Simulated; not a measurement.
Calculation: LDA/cc-pVTZ // PBE0-D3(BJ)/def2-TZVP.

Input:
```yaml
crystal:
  periodic: [false, false, false]
  atoms:
    - { symbol: O, position_ang: [1.703273, -1.036021, -0.23338] }
    - { symbol: C, position_ang: [1.763014, 0.278196, -0.184608] }
    - { symbol: C, position_ang: [0.486204, 0.207823, 0.010215] }
    - { symbol: Si, position_ang: [-1.288129, -0.063482, 0.26381] }
    - { symbol: H, position_ang: [2.614333, 0.940067, -0.287142] }
    - { symbol: H, position_ang: [-1.869056, 1.294845, 0.411422] }
    - { symbol: H, position_ang: [-1.525858, -0.864124, 1.490118] }
    - { symbol: H, position_ang: [-1.883781, -0.757304, -0.904651] }
basis:
  gaussian: { orbitals: cc-pVTZ }
hamiltonian:
  xc: lda
```

Output:

```
Functional definition: SPW92
1010 factors; their error is unknown
mean field evaluation 1: about -11990.2307 eV, gradient 4.8e1 eV
mean field evaluation 2: about -11974.8235 eV, gradient 9.4e1 eV
mean field evaluation 4: about -11995.0852 eV, gradient 1.4e1 eV
mean field evaluation 8: about -11995.5523 eV, gradient 1.7e-1 eV
mean field evaluation 16: about -11995.5151 eV, gradient 1.0e-4 eV
mean field -11995.51512663 eV, -440.8270500516 hartree, gradient 2.0e-5 eV, S^2 0.000000; 0 other end points of the search recorded, 0 dependent functions left out
reference -11995.51516093 eV, -440.8270513119 hartree; 19, 19 occupied and 161, 161 virtual orbitals, 1010 factors
Total energy: -11995.51516093 eV, -440.8270513119 hartree
```
